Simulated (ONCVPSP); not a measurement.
Varying the ONCV potential for Pm (Z = 61)

Base potential:

Pm, optimised norm-conserving Vanderbilt (ONCV), made with ONCVPSP 4.0.1 (PBE, scalar-relativistic). Core [Kr] 4d10, reference 4f5 5s2 5p6 6s2. Waves: 5s+6s: rc 2.15 bohr, ncon 4, nbas 8, qcut 6.9 1/bohr, 2 projectors; 5p: rc 2.40 bohr, ncon 3, nbas 7, qcut 5.2 1/bohr, 2 projectors, debl 2.6 Ha; d scattering state at 0.14 Ha: rc 2.55 bohr, ncon 3, nbas 7, qcut 3.7 1/bohr, 1 projector; 4f: rc 0.95 bohr, ncon 3, nbas 8, qcut 20.8 1/bohr, local. Local part: the f channel. Core correction: Teter function, parameters optimised by the program.

In the d channel the program set the typed energies aside and used 0.050 Ha.

All-electron outer shells of the reference configuration (PBE, scalar-relativistic, ld1.x):

| shell | level (eV) | outermost node (bohr) | outermost maximum (bohr) |
| --- | --- | --- | --- |
| 5s | -41.87 | 0.70 | 1.29 |
| 5p | -22.67 | 0.75 | 1.46 |
| 6s | -3.54 | 1.74 | 3.72 |
| 4f | -2.15 | – | 0.64 |

Cutoffs, loose and tight: the cutoffs (Ha) at which the residual kinetic energy of the hardest occupied pseudo-wave falls to 1 and 0.1 mHa per electron. They do not see the model core or the augmentation charge, which bear on the density cutoff. Test errors are all-electron minus pseudo excitation energies from the reference, over the configurations 4f5 5s2 5p6 6s1; 4f5 5s2 5p6 6s0; 4f4 5s2 5p6 6s0; 4f5 5s2 5p6 5d1 6s0. A dash means not determined; rows that change the core or the reference have their own tests.

A true bound ghost makes a file unfit for plane-wave use even where its test errors are small: the radial tests pick states by their node count and pass the ghost by.

| change | outcome | cutoff, loose | cutoff, tight | bound ghosts | GHOST(+) flags above zero | largest test error (meV) |
| --- | --- | --- | --- | --- | --- | --- |
| base | generated, projector energies reset by the program | 144 Ha | 169 Ha | s, p, d | s | tests left out (the all-electron energies of this program are off by 10 to 40 meV for near-neutral 4f atoms) |
| d: nproj 3 | generated, projector energies reset by the program | 144 Ha | 169 Ha | s, p | s, d | tests left out (the all-electron energies of this program are off by 10 to 40 meV for near-neutral 4f atoms) |
| f: qcut 23.8 | generated, projector energies reset by the program | 151 Ha | 180 Ha | s, p, d | none | tests left out (the all-electron energies of this program are off by 10 to 40 meV for near-neutral 4f atoms) |
| core correction none | generated, projector energies reset by the program | 144 Ha | 169 Ha | s, p, d | s | tests left out (the all-electron energies of this program are off by 10 to 40 meV for near-neutral 4f atoms) |
| p: debl 0.9 | generated, projector energies reset by the program | 144 Ha | 169 Ha | s, p, d | s | tests left out (the all-electron energies of this program are off by 10 to 40 meV for near-neutral 4f atoms) |

(1) What comes out with this change to the base: f: rc 1.3?

(2) What comes out with this change to the base: all radii but the core radius scaled by about 1.29 (s 2.78, p 3.10, d 3.30, f 1.22 bohr)?

Results:

(1) outcome: failed: ERROR pspot: first pseudo wave function has node, program will stop. Cause: the optimised pseudo-wave of the first projector has a node, so the radial equation cannot be inverted for a potential.

(2) outcome: generated, projector energies reset by the program; cutoff, loose: 163 Ha; cutoff, tight: 180 Ha; bound ghosts: s, p, d; GHOST(+) flags above zero: p; largest test error (meV): tests left out (the all-electron energies of this program are off by 10 to 40 meV for near-neutral 4f atoms).

Cost: 7 timed runs behind this (1 unconverged or failed) lasted 1.6 to 9.9 s of wall time each (median 9.1 s), on one thread (processor not recorded).
